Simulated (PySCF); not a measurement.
## Telling isomers of C6H12OSi apart by NMR

[PySCF: σ from GIAO-PBE0/pcSseg-1; GFN2-xTB geometry; non-relativistic; rapidly exchanging positions averaged; isolated molecule; one conformer]

References, each an isolated molecule treated in the same way: TMS for 1H (σ = 31.72 ppm) and 13C (σ = 186.93 ppm). Where no couplings were computed, multiplicities follow the n + 1 count of equivalent neighbours, and m marks all less simple cases (inequivalent or close neighbours, rings, F or P nearby). Shifts are as computed. Against solution values, carbons near 30 ppm lie about +3 ppm off and those near 130 ppm about +5 ppm. Of 1211 compounds with measured shifts, 218 miss one by over three times the rms of a fit or turn the order of signals round; such compounds aren't used in these exercises.

(1) Tabulate the signals of `C=C[C@@H]1[C@@H]([SiH3])[C@@H]1OC`, `C=C[SiH]1CCOCC1`, `C=CCO[SiH2]C(=C)C` and their relative energies.

(2) What is the quickest way to tell C=C[SiH]1CCOCC1 from C=CCO[SiH2]C(=C)C?

(3) What is the quickest way to tell C=C[C@@H]1[C@@H]([SiH3])[C@@H]1OC from C=C[SiH]1CCOCC1?

(4) What is the quickest way to tell C=C[C@@H]1[C@@H]([SiH3])[C@@H]1OC from C=CCO[SiH2]C(=C)C?

## Answers

(1) 
```tsv
SMILES	carbon types	δC	δH	E rel. (kcal/mol)
C=C[C@@H]1[C@@H]([SiH3])[C@@H]1OC	4×CH 1×CH2 1×CH3	146.2, 119.9, 69.1, 60.6, 31.6, 9.3	5.92 (m, 1H), 5.50 (m, 1H), 5.36 (m, 1H), 3.85 (d, 3H), 3.53 (s, 3H), 3.11 (m, 1H), 1.35 (m, 1H), -0.18 (m, 1H)	34.0
C=C[SiH]1CCOCC1	1×CH 5×CH2	143.7, 142.2, 72.0, 16.5	6.64 (m, 1H), 6.63 (m, 1H), 6.16 (m, 1H), 4.54 (m, 2H), 4.49 (m, 1H), 3.42 (m, 2H), 1.09 (m, 2H), 0.65 (m, 2H)	0.0
C=CCO[SiH2]C(=C)C	1×C 1×CH 3×CH2 1×CH3	147.5, 147.3, 135.1, 123.3, 71.7, 24.2	6.35 (m, 1H), 6.22 (br s, 1H), 5.97 (br s, 1H), 5.54 (m, 1H), 5.47 (m, 1H), 4.98 (s, 2H), 4.60 (d, 2H), 1.88 (s, 3H)	2.4
```

Energies are electronic energies at PBE0/pcSseg-1 on these geometries, without zero-point or thermal terms, each for the one conformer computed, which needn't be the lowest.

(2) Count the carbon signals: 4 against 6. The first has an sp3 CH2 bonded to Si at 16.5 ppm, the second a fully substituted alkene carbon (C) at 147.5 ppm. Their most deshielded carbons lie at 143.7 and 147.5 ppm.

(3) Count the carbon signals: 6 against 4. The first has a three-membered-ring carbon (CH) at 69.1 ppm, the second an sp3 CH2 bonded to Si at 16.5 ppm. Their most deshielded carbons lie at 146.2 and 143.7 ppm. In the proton spectra the most deshielded non-exchanging signals are 5.92 (m, 1H) and 6.64 (m, 1H).

(4) Both give the same number of carbon signals, but DEPT or the intensities differ. The first has a three-membered-ring carbon (CH) at 69.1 ppm, the second a fully substituted alkene carbon (C) at 147.5 ppm. Their most deshielded carbons lie at 146.2 and 147.5 ppm. In the proton spectra the most deshielded non-exchanging signals are 5.92 (m, 1H) and 6.35 (m, 1H).

Timing: 3 timed runs behind this (PBE0/pcSseg-1 NMR shielding; inputs of 20 atoms) took 28 to 68 s of wall time each, on one thread of Arm Neoverse N1 or Arm Neoverse V2 (where recorded). Some hosts were shared with other jobs.
